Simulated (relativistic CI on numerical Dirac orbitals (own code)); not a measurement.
# Calculated levels, Md3+

Calculated at this level of theory: Dirac-Coulomb-Breit CI, KLI orbitals optimised for each configuration, model QED, valence Slater integrals scaled by 0.85 (own radial code, finite nucleus).

Configuration list (outside the closed core [Rn]): 5f¹².

The lowest level is 5f¹² ³H6, with 97 % of that term; Hund's rules for 5f¹² give ³H with J = 6, in agreement.

| No. | Configuration | Term | J | E (eV) | % | Next component (%) | Landé g |
| --- | --- | --- | --- | --- | --- | --- | --- |
| 1 | 5f¹² | ³H | 6 | 0.0000 | 97 | 3 ¹I | 1.161 |
| 2 | 5f¹² | ³F | 4 | 0.4538 | 60 | 35 ¹G | 1.140 |
| 3 | 5f¹² | ¹D | 2 | 1.7719 | 48 | 39 ³F | 0.940 |
| 4 | 5f¹² | ³H | 5 | 1.8848 | 100 |  | 1.032 |
| 5 | 5f¹² | ³H | 4 | 2.3656 | 35 | 34 ³F | 1.014 |
| 6 | 5f¹² | ³F | 3 | 2.4940 | 100 |  | 1.082 |
| 7 | 5f¹² | ³P | 2 | 3.7927 | 55 | 42 ³F | 1.133 |
| 8 | 5f¹² | ³P | 0 | 3.9469 | 79 | 21 ¹S |  |
| 9 | 5f¹² | ³H | 4 | 4.1822 | 60 | 35 ¹G | 0.892 |
| 10 | 5f¹² | ¹I | 6 | 4.3229 | 97 | 3 ³H | 1.004 |
| 11 | 5f¹² | ³P | 1 | 4.7131 | 100 |  | 1.500 |
| 12 | 5f¹² | ¹D | 2 | 5.6950 | 49 | 31 ³P | 1.091 |
| 13 | 5f¹² | ¹S | 0 | 9.1439 | 79 | 21 ³P |  |

Energies count from the lowest computed level.

The mean weight of the leading LS term, summed over parents, in these 13 levels is 74 %, and that of the leading jj configuration (from the same eigenvectors) 92 %, so jj coupling describes them better and the LS labels are nominal.

One configuration and one scale for all Slater integrals: terms of lower spin can come out thousands of cm⁻¹ low, and their order can be wrong.

LS names give the leading component of a level, which can be under half, so a name can repeat, a term be missing and a line seem to break the LS rules.

Cost: the calculation behind this took 0.13 s of wall time on one thread (processor not recorded).
